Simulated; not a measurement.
One change: `[CH3][Zn][CH2]F` becomes `[CH3][Zn][CH2]C=O`.

PBE0-D4/def2-TZVP geometries, multiplicity 1. Each molecule was computed in one conformer, which needn't be the lowest.

Scalar relativity is left out up to krypton.

```json
{"property": "HOMO energy (PBE/def2-TZVPP) / eV", "`[CH3][Zn][CH2]F`": "-5.84"}
{"property": "HOMO energy (ωB97M-V/def2-TZVPP) / eV", "`[CH3][Zn][CH2]F`": "-9.32"}
{"property": "size of the dipole moment (ωB97M-V/def2-TZVPP) / D", "`[CH3][Zn][CH2]F`": "1.88"}
{"property": "HOMO–LUMO gap (B3LYP/def2-TZVPP) / eV", "`[CH3][Zn][CH2]F`": "6.21"}
{"property": "HOMO–LUMO gap (PBE/def2-TZVPP) / eV", "`[CH3][Zn][CH2]F`": "4.68"}
{"property": "HOMO energy (B3LYP/def2-TZVPP) / eV", "`[CH3][Zn][CH2]F`": "-6.89"}
```

Q: Give the same properties after the change, and the shifts. (An estimate is asked.)

A: Computed: 
```json
{"property": "HOMO energy (PBE/def2-TZVPP) / eV", "`[CH3][Zn][CH2]C=O`": "-5.40", "shift": "0.44"}
{"property": "HOMO energy (ωB97M-V/def2-TZVPP) / eV", "`[CH3][Zn][CH2]C=O`": "-9.31", "shift": "0.01"}
{"property": "size of the dipole moment (ωB97M-V/def2-TZVPP) / D", "`[CH3][Zn][CH2]C=O`": "3.54", "shift": "1.66"}
{"property": "HOMO–LUMO gap (B3LYP/def2-TZVPP) / eV", "`[CH3][Zn][CH2]C=O`": "5.69", "shift": "-0.52"}
{"property": "HOMO–LUMO gap (PBE/def2-TZVPP) / eV", "`[CH3][Zn][CH2]C=O`": "3.72", "shift": "-0.96"}
{"property": "HOMO energy (B3LYP/def2-TZVPP) / eV", "`[CH3][Zn][CH2]C=O`": "-6.73", "shift": "0.16"}
```

With PBE0 the HOMO rises by 0.14 eV and the LUMO falls by 0.38 eV, so the gap narrows by about 0.52 eV. PBE moves the HOMO by 0.44 eV and ωB97M-V by 0.01 eV. Dipoles are sizes alone; their direction can turn.

B3LYP here is the variant with VWN-RPA as its local correlation; programs differ in this.

Positive LUMOs are unbound, so they and the gaps depend on the basis.

Wall-clock times of runs on species here (9 to 11 atoms): PBE0-D4/def2-TZVPP single point (2 runs), 1.7 s each on 2 to 4 threads, plus one NVIDIA H100 GPU for one of the runs; wB97M-V/def2-TZVPP single point (2 runs), 2.9 to 6.5 s each on 2 to 4 threads, plus one NVIDIA H100 GPU for one of the runs; PBE0-D4/def2-TZVP relaxation (2 runs), 12 to 15 s each on 2 to 4 threads, plus one NVIDIA H100 GPU for one of the runs. They ran on AMD EPYC 7R13 or Intel Xeon 6975P-C. The hosts and some GPUs were shared with other jobs. The program was a development build.
